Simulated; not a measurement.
A set of 12 reactions (redistribution), with CCSD(T)/CBS values in kJ/mol:

| reaction | ΔE |
| --- | --- |
| `C[SiH2][SiH](C)F` + `BC(C)(F)[SiH3]` → `C[SiH2][SiH](F)[SiH3]` + `BC(C)(C)F` | 26.4 |
| `[OH][Ga]([SH])[Br]` + `C[N](C)[In]([OH])[Cl]` → `C[N](C)[Ga]([OH])[SH]` + `[OH][In]([Cl])[Br]` | -31.3 |
| `PO[AsH2]` + `O[SiH2][SiH3]` → `[SiH3][AsH2]` + `O[SiH2]OP` | -188.7 |
| `F[SiH]([SiH3])Cl` + `[SiH3][S][GeH3]` → `F[SiH](Cl)[S][GeH3]` + `[SiH3][SiH3]` | -19.4 |
| `[F][Al]([F])[I]` + `CC(F)[SiH3]` → `[CH3][Al]([F])[I]` + `FC(F)[SiH3]` | 202.0 |
| `N[SiH]1NC[SiH2]1` + `CC[SiH2]N` → `C1N[SiH2][SiH2]1` + `NCC[SiH2]N` | 142.8 |
| `BS[SiH](C)Cl` + `BI` → `C[SiH](Cl)I` + `BSB` | -26.7 |
| `[CH3][Zn][TeH]` + `BCC(O)[SiH3]` → `OC([SiH3])[TeH]` + `B[CH2][Zn][CH3]` | 78.4 |
| `B[Se]CC` + `[SH][Hf]([Cl])([Cl])[Cl]` → `CC[Se][Hf]([Cl])([Cl])[Cl]` + `BS` | -11.1 |
| `C=[N][AlH][NH2]` + `C[NH][Al]([NH2])[OH]` → `C=[N][Al]([NH2])[OH]` + `C[NH][AlH][NH2]` | 2.5 |
| `[NH2][Zr]([NH2])([NH2])[I]` + `N[SiH]1CS1` → `[NH2][Zr]([NH2])([NH2])[NH2]` + `I[SiH]1CS1` | 90.9 |
| `[SiH3][SnH2][Cl]` + `C=CN([SiH3])C(C)(C)C` → `C=[CH][SnH2][Cl]` + `CC(C)(C)N([SiH3])[SiH3]` | -53.2 |

Program: an electronic-structure code. Geometries: PBE0-D4/def2-TZVP. ΔE: electronic, gas phase. CCSD(T)/CBS adds triple-zeta CCSD(T) − MP2 to the extrapolated MP2 energy (def2 sets, frozen cores). This one scheme is used for every species. Functionals use def2-TZVPP. B3LYP here is the variant with VWN-RPA as its local correlation; programs differ in this. def2 core potentials past Kr. For As, Br, Ga, Ge, Hf, I, In, Se, Sn, Te, Zr outer-core shells are correlated without core-valence functions, which leaves a few kJ/mol of doubt a bond. Scalar relativity is left out up to krypton. One conformer a species, not always the lowest. Close contacts that the SMILES don't draw, and that count in the energies: H···Hf 2.67 Å in `CC[Se][Hf]([Cl])([Cl])[Cl]`.

Question: Give the mean, mean absolute and largest difference (level minus CCSD(T)/CBS, kJ/mol) for: PBE-D4, r2SCAN-D4, PBE0-D4, B3LYP-D4, ωB97M-V, PBE, r2SCAN, PBE0, B3LYP, SCS-MP2/def2-TZVPP, CCSD/def2-TZVPP, HF/def2-QZVPP, MP2/def2-QZVPP, MP2/CBS(def2). (Estimate.)

Answer: Computed: 
```
             level  mean  mean absolute  largest
            PBE-D4   1.0            9.7     29.1
         r2SCAN-D4   1.5            5.0     17.6
           PBE0-D4   1.1            5.1     22.6
          B3LYP-D4   1.0            3.6     13.8
           ωB97M-V   0.4            3.4    -14.3
               PBE   1.7           10.2     31.3
            r2SCAN   1.7            5.1     17.8
              PBE0   1.7            5.9     24.4
             B3LYP   2.3            5.6     17.8
SCS-MP2/def2-TZVPP  -0.2            2.4      6.8
   CCSD/def2-TZVPP   0.2            2.3      6.7
     HF/def2-QZVPP   3.0           11.8     47.6
    MP2/def2-QZVPP  -0.1            4.4      8.0
     MP2/CBS(def2)  -0.1            4.3      8.9
```

The largest T1 diagnostic in the set is 0.016, for `[NH2][Zr]([NH2])([NH2])[NH2]` (customary mark 0.02).

CCSD(T)/CBS is a level of theory with its own doubt, and the functionals carry their triple-zeta basis error, so these figures describe this set and don't rank the functionals.

Wall times of runs on species here (4 to 23 atoms): PBE-D4/def2-TZVPP single point (48 runs), 0.6 to 13 s each on 2 to 4 threads, plus one NVIDIA H100 GPU for 7 of the runs; r2SCAN-D4/def2-TZVPP single point (48 runs), 1.2 to 14 s each on 2 to 4 threads, plus one NVIDIA H100 GPU for 7 of the runs; B97M-V/def2-TZVPP single point (37 runs), 1.9 to 25 s each on 2 to 4 threads, plus one NVIDIA H100 GPU for 4 of the runs; CCSD(T)/def2-QZVPP single point (2 runs), 12 to 15 s each on 2 to 4 threads; PBE0-D4/def2-TZVP relaxation (48 runs), 3.9 s to 2.3 min each on 2 to 4 threads, plus one NVIDIA H100 GPU for 8 of the runs; PBE0-D4/def2-TZVP vibrational analysis (35 runs), 7.5 s to 4.6 min each on 2 to 4 threads, plus one NVIDIA H100 GPU for 3 of the runs. They ran on various AMD EPYC, Arm Neoverse and Intel Xeon processors (where recorded). Some hosts and some GPUs were shared, and the program was a development build.
